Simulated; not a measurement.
Level of theory: the program with r2SCAN-D4/def2-SVP. No frequencies were computed at this level; a stability line speaks of the orbitals, not of the geometry.

Input:
```yaml
crystal:
  periodic: [false, false, false]
  atoms:
    - { symbol: Ag, position_ang: [-0.006544, 0.166459, -0.050854] }
    - { symbol: C, position_ang: [1.095828, -1.342823, -1.250639] }
    - { symbol: C, position_ang: [0.906367, -0.25115, -2.032651] }
    - { symbol: H, position_ang: [2.042191, -1.51588, -0.757617] }
    - { symbol: H, position_ang: [0.432432, -2.194931, -1.314818] }
    - { symbol: H, position_ang: [0.088149, -0.207761, -2.738884] }
    - { symbol: H, position_ang: [1.697806, 0.470285, -2.180346] }
    - { symbol: O, position_ang: [-1.166466, 0.961456, 1.352596] }
    - { symbol: H, position_ang: [-0.885873, 1.535616, 2.06326] }
basis:
  gaussian: { orbitals: def2-svp }
hamiltonian:
  xc: r2scan
  dispersion: d4
relax:
  max_steps: 150
```

Output:

```
WARN dft: RAYON_NUM_THREADS=2 ignored (pool sized by the plan → 2); use --threads N
Functional definition: r2SCAN
1031 factors; their error is unknown
mean field evaluation 1: about -8185.9001 eV, gradient 7.0e1 eV
mean field evaluation 2: about -8074.1887 eV, gradient 1.8e2 eV
mean field evaluation 4: about -8196.2661 eV, gradient 1.1e1 eV
mean field evaluation 8: about -8196.6458 eV, gradient 1.0e-1 eV
mean field evaluation 16: about -8196.6144 eV, gradient 2.5e-3 eV
mean field -8196.61440683 eV, -301.2200235861 hartree, gradient 6.2e-5 eV, S^2 0.000000; 0 other end points of the search recorded, 0 dependent functions left out
reference -8196.61442514 eV, -301.2200242592 hartree; 22, 22 occupied and 76, 76 virtual orbitals, 1031 factors
relax step   1: F+E_penalty+E_count = -8196.65159133 eV  Δ(F+E_penalty+E_count) = +0.000e0 eV  max|allowed force component| = 7.345e-1 eV/Å  Δτ_max = 0.0000 Å  (29 SCF iters, accepted)
these checks for a lower state are left out or cut short: starts, cluster_reference, orbital_swaps, neighbouring_geometries, increment
1031 factors; their error is unknown
mean field -8196.69869894 eV, -301.2231212641 hartree, gradient 2.1e-5 eV, S^2 0.000000; 0 other end points of the search recorded, 0 dependent functions left out
reference -8196.69871781 eV, -301.2231219577 hartree; 22, 22 occupied and 76, 76 virtual orbitals, 1031 factors
relax step   2: F+E_penalty+E_count = -8196.73627629 eV  Δ(F+E_penalty+E_count) = -8.468e-2 eV  max|allowed force component| = 3.566e-1 eV/Å  Δτ_max = 0.1559 Å  (32 SCF iters, accepted)
these checks for a lower state are left out or cut short: starts, cluster_reference, orbital_swaps, neighbouring_geometries, increment
1031 factors; their error is unknown
mean field evaluation 32: about -8196.7234 eV, gradient 2.3e-5 eV
mean field -8196.72339796 eV, -301.2240289362 hartree, gradient 2.3e-5 eV, S^2 0.000000; 0 other end points of the search recorded, 0 dependent functions left out
reference -8196.72341694 eV, -301.2240296338 hartree; 22, 22 occupied and 76, 76 virtual orbitals, 1031 factors
relax step   3: F+E_penalty+E_count = -8196.76095260 eV  Δ(F+E_penalty+E_count) = -2.468e-2 eV  max|allowed force component| = 5.049e-1 eV/Å  Δτ_max = 0.0598 Å  (31 SCF iters, accepted)
these checks for a lower state are left out or cut short: starts, cluster_reference, orbital_swaps, neighbouring_geometries, increment
1031 factors; their error is unknown
mean field -8196.73081831 eV, -301.2243016290 hartree, gradient 2.1e-5 eV, S^2 0.000000; 0 other end points of the search recorded, 0 dependent functions left out
reference -8196.73083750 eV, -301.2243023345 hartree; 22, 22 occupied and 76, 76 virtual orbitals, 1031 factors
relax step   4: F+E_penalty+E_count = -8196.76844478 eV  Δ(F+E_penalty+E_count) = -7.492e-3 eV  max|allowed force component| = 2.407e-1 eV/Å  Δτ_max = 0.0539 Å  (32 SCF iters, accepted)
these checks for a lower state are left out or cut short: starts, cluster_reference, orbital_swaps, neighbouring_geometries, increment
1031 factors; their error is unknown
mean field -8196.72916581 eV, -301.2242409010 hartree, gradient 2.3e-5 eV, S^2 0.000000; 0 other end points of the search recorded, 0 dependent functions left out
reference -8196.72918524 eV, -301.2242416150 hartree; 22, 22 occupied and 76, 76 virtual orbitals, 1031 factors
relax step   5: F+E_penalty+E_count = -8196.76676079 eV  Δ(F+E_penalty+E_count) = +1.684e-3 eV  max|allowed force component| = 2.427e-1 eV/Å  Δτ_max = 0.0926 Å  (30 SCF iters, rejected (line search))
these checks for a lower state are left out or cut short: starts, cluster_reference, orbital_swaps, neighbouring_geometries, increment
1031 factors; their error is unknown
mean field -8196.73587088 eV, -301.2244873078 hartree, gradient 2.1e-5 eV, S^2 0.000000; 0 other end points of the search recorded, 0 dependent functions left out
reference -8196.73589013 eV, -301.2244880150 hartree; 22, 22 occupied and 76, 76 virtual orbitals, 1031 factors
relax step   6: F+E_penalty+E_count = -8196.77340068 eV  Δ(F+E_penalty+E_count) = -4.956e-3 eV  max|allowed force component| = 2.850e-2 eV/Å  Δτ_max = 0.0313 Å  (32 SCF iters, accepted)
these checks for a lower state are left out or cut short: starts, cluster_reference, orbital_swaps, neighbouring_geometries, increment
1031 factors; their error is unknown
mean field -8196.73592332 eV, -301.2244892347 hartree, gradient 2.0e-5 eV, S^2 0.000000; 0 other end points of the search recorded, 0 dependent functions left out
reference -8196.73594258 eV, -301.2244899426 hartree; 22, 22 occupied and 76, 76 virtual orbitals, 1031 factors
relax step   7: F+E_penalty+E_count = -8196.77346755 eV  Δ(F+E_penalty+E_count) = -6.687e-5 eV  max|allowed force component| = 1.096e-2 eV/Å  Δτ_max = 0.0116 Å  (33 SCF iters, accepted)
these checks for a lower state are left out or cut short: starts, cluster_reference, orbital_swaps, neighbouring_geometries, increment
1031 factors; their error is unknown
mean field evaluation 64: about -8196.7359 eV, gradient 2.1e-1 eV
mean field -8196.73594220 eV, -301.2244899286 hartree, gradient 1.9e-5 eV, S^2 0.000000; 0 other end points of the search recorded, 0 dependent functions left out
reference -8196.73596146 eV, -301.2244906365 hartree; 22, 22 occupied and 76, 76 virtual orbitals, 1031 factors
relax step   8: F+E_penalty+E_count = -8196.77348844 eV  Δ(F+E_penalty+E_count) = -2.089e-5 eV  max|allowed force component| = 4.632e-3 eV/Å  Δτ_max = 0.0067 Å  (33 SCF iters, accepted)
1031 factors; their error is unknown
mean field -8196.73594220 eV, -301.2244899286 hartree, gradient 2.2e-5 eV, S^2 0.000000; 1 other end points of the search recorded, 0 dependent functions left out
reference -8196.73596146 eV, -301.2244906365 hartree; 22, 22 occupied and 76, 76 virtual orbitals, 1031 factors
Total energy: -8196.77350770 eV, -301.2258704354 hartree
Atom 0 at    -0.094161     0.123936    -0.089235 Å, force     0.000284    -0.000669    -0.000612 eV/Å
Atom 1 at     1.084290    -1.338204    -1.221222 Å, force     0.001934    -0.003217     0.001076 eV/Å
Atom 2 at     0.891360    -0.228438    -2.016119 Å, force    -0.000618     0.003675    -0.001586 eV/Å
Atom 3 at     2.007486    -1.469446    -0.646499 Å, force    -0.000092    -0.000262    -0.001053 eV/Å
Atom 4 at     0.434623    -2.216370    -1.304922 Å, force    -0.000653    -0.000101     0.001195 eV/Å
Atom 5 at     0.082324    -0.192204    -2.753962 Å, force     0.000924    -0.000483    -0.001102 eV/Å
Atom 6 at     1.656140     0.551815    -2.094480 Å, force    -0.000654    -0.000171     0.000332 eV/Å
Atom 7 at    -1.207958     0.933422     1.311593 Å, force     0.002520     0.004458     0.004632 eV/Å
Atom 8 at    -0.650215     1.456761     1.904893 Å, force    -0.003646    -0.003230    -0.002883 eV/Å
Dipole moment:     0.689789    -0.282660    -0.562741 e Å
```

Cost: around 40 core-seconds (rough).
